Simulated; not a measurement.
Reactions of `C#[C][Al]([F])[Cl]`.

Gas-phase electronic energies from the program, PBE0-D4/def2-TZVP geometries. CBS: MP2 limit from def2 TZ/QZ plus the TZ coupled-cluster correction, frozen cores. This one scheme is used for every species, atoms too. Open shells (•) are unrestricted, without spin–orbit coupling. Spin–orbit coupling would lower the free atoms: a little for Al, C, Cl, F. Bonds to Br, Ge are less sure, by a few kJ/mol each and by 10 to 20 or more in all where they break to atoms, as the def2 sets lack core-valence functions. Scalar relativity is left out up to krypton. Each species was taken in one conformer, which may not be the lowest.

(1) Order these by ΔE at CCSD(T)/CBS, lowest first. (Best estimate.)
A. `C#[C][Al]([F])[Cl]` + H–F → `[F][Al]([F])[Cl]` + `C#C`
B. `C#[C][Al]([F])[Cl]` + `[CH3][Ge]([OH])([F])[F]` → `C#[C][Al]([F])[F]` + `[CH3][Ge]([OH])([F])[Cl]`
C. `C#[C][Al]([F])[Cl]` + H₂ → `C#[C][AlH][F]` + HCl
D. `C#[C][Al]([F])[Cl]` + HBr → `[F][Al]([Cl])[Br]` + `C#C`
E. `C#[C][Al]([F])[Cl]` + `O[CH](Cl)[GeH3]` → `[F][Al]([Cl])[GeH3]` + `C#CC(O)Cl`
F. `C#[C][Al]([F])[Cl]` + `C[S][GeH2][CH3]` → `C[S][Al]([F])[Cl]` + `C#[C][GeH2][CH3]`
G. `C#[C][Al]([F])[Cl]` → Al• + 2 C• + Cl• + F• + H•
H. `C#[C][Al]([F])[Cl]` + `F[SiH2][SiH2]Cl` → `C#[C][AlH][F]` + `F[SiH2][SiH](Cl)Cl`

Largest T1 diagnostic: 0.018, for Al•.

Answers

(1) A (-111.9 kJ/mol), D (-93.6 kJ/mol), B (-27.4 kJ/mol), F (-17.5 kJ/mol), E (+32.8 kJ/mol), H (+64.3 kJ/mol), C (+141.8 kJ/mol), G (+2613.7 kJ/mol).

Wall-clock times of runs on species here (2 to 12 atoms): PBE0-D4/def2-TZVP relaxation (20 runs), 0.15 s to 4.9 min each on 2 to 4 threads, plus one NVIDIA H100 GPU for 2 of the runs; PBE0-D4/def2-TZVP vibrational analysis (19 runs), 0.15 s to 2.6 min each on 2 to 4 threads, plus one NVIDIA H100 GPU for 2 of the runs. They ran on various AMD EPYC, Arm Neoverse and Intel Xeon processors (where recorded). Some hosts and some GPUs were shared, and the program was a development build.
